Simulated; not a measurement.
Ta4+, configuration [Kr] 4d10 4f14 5s1 5p6 5d1 6d1 (not the ground configuration). All-electron calculation, Dirac Kohn-Sham, RPBE, spin-unpolarised, spherical densities, point nucleus; open shells fill j = l - 1/2 first. Program: a radial shooting solver on a logarithmic mesh with Libxc functionals.

Unscreened Slater integrals over Kohn-Sham orbitals (eV). Large and small components are both included. Empty in this configuration: 5d5/2.

integral,value
"F0(6d3/2,6d3/2)",6.4708
"F2(6d3/2,6d3/2)",3.5316
"F0(6d3/2,5d3/2)",8.0768
"F2(6d3/2,5d3/2)",2.3130
"G0(6d3/2,5d3/2)",0.55492
"G2(6d3/2,5d3/2)",0.74700
"F0(6d3/2,4f7/2)",8.8134
"F2(6d3/2,4f7/2)",1.0512
"G3(6d3/2,4f7/2)",0.31807
"G5(6d3/2,4f7/2)",0.25766
"F0(6d3/2,4f5/2)",8.8203
"F2(6d3/2,4f5/2)",1.0364
"G1(6d3/2,4f5/2)",0.31934
"G3(6d3/2,4f5/2)",0.31228
"F0(6d3/2,5d5/2)",8.0514
"F2(6d3/2,5d5/2)",2.3472
"G2(6d3/2,5d5/2)",0.74464
"G4(6d3/2,5d5/2)",0.63180
"F0(5d3/2,5d3/2)",15.178
"F2(5d3/2,5d3/2)",8.0815
"F0(5d3/2,4f7/2)",19.179
"F2(5d3/2,4f7/2)",4.9895
"G3(5d3/2,4f7/2)",1.8041
"G5(5d3/2,4f7/2)",1.4047
"F0(5d3/2,4f5/2)",19.212
"F2(5d3/2,4f5/2)",4.9227
"G1(5d3/2,4f5/2)",2.0067
"G3(5d3/2,4f5/2)",1.7538
"F0(5d3/2,5d5/2)",15.019
"F2(5d3/2,5d5/2)",7.9959
"G2(5d3/2,5d5/2)",7.9891
"G4(5d3/2,5d5/2)",5.3540
"F0(4f7/2,4f7/2)",39.724
"F2(4f7/2,4f7/2)",19.099
"F4(4f7/2,4f7/2)",12.026
"F6(4f7/2,4f7/2)",8.6638
"F0(4f7/2,4f5/2)",40.014
"F2(4f7/2,4f5/2)",19.243
"F4(4f7/2,4f5/2)",12.118
"G2(4f7/2,4f5/2)",19.173
"G4(4f7/2,4f5/2)",12.076
"G6(4f7/2,4f5/2)",8.7006
"F0(4f7/2,5d5/2)",18.827
"F2(4f7/2,5d5/2)",4.7948
"F4(4f7/2,5d5/2)",2.3349
"G1(4f7/2,5d5/2)",1.9400
"G3(4f7/2,5d5/2)",1.7017
"G5(4f7/2,5d5/2)",1.3294
"F0(4f5/2,4f5/2)",40.310
"F2(4f5/2,4f5/2)",19.393
"F4(4f5/2,4f5/2)",12.214
"F0(4f5/2,5d5/2)",18.858
"F2(4f5/2,5d5/2)",4.7299
"F4(4f5/2,5d5/2)",2.2888
"G1(4f5/2,5d5/2)",1.8659
"G3(4f5/2,5d5/2)",1.6505
"G5(4f5/2,5d5/2)",1.2924
"F0(5d5/2,5d5/2)",14.867
"F2(5d5/2,5d5/2)",7.9204
"F4(5d5/2,5d5/2)",5.3080

The run behind this needed 0.2 s on one thread of Arm Neoverse V2. The host was shared, so the time is rough.
